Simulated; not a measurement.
All-electron atom: Sr III in [Kr]. Method: non-relativistic Kohn-Sham, TPSS, spin-polarised, spherical densities, point nucleus; meta-GGA in the generalised Kohn-Sham scheme; relativity is left out, which matters for an element this heavy; computed with a radial shooting solver on a logarithmic mesh with Libxc functionals.

Radial electron density D(r) = 4 pi r^2 rho(r):

| r (bohr) | D(r) (e/bohr) |
|---|---|
| 0.002241 | 2.025 |
| 0.002894 | 3.216 |
| 0.003769 | 5.102 |
| 0.004907 | 7.935 |
| 0.00639 | 12.02 |
| 0.008321 | 17.61 |
| 0.01075 | 24.46 |
| 0.014 | 32.49 |
| 0.01822 | 40.20 |
| 0.02373 | 45.55 |
| 0.0309 | 46.64 |
| 0.03991 | 43.62 |
| 0.05197 | 39.70 |
| 0.06768 | 40.55 |
| 0.08812 | 48.35 |
| 0.1138 | 56.21 |
| 0.1482 | 54.05 |
| 0.193 | 41.56 |
| 0.2513 | 33.51 |
| 0.3273 | 37.96 |
| 0.4227 | 41.02 |
| 0.5505 | 30.47 |
| 0.7168 | 15.33 |
| 0.9333 | 8.265 |
| 1.215 | 7.430 |
| 1.57 | 5.810 |
| 2.044 | 2.787 |
| 2.662 | 0.7298 |
| 3.466 | 0.1002 |
| 4.513 | 0.006037 |

D(r) has 3 maxima, at r = 0.0288, 0.125, 0.400 bohr, and minima at 0.0577, 0.257 bohr, inside which lie 2.06, 11.12 electrons.

Run time: the run behind this took 0.19 s on one thread (processor not recorded).
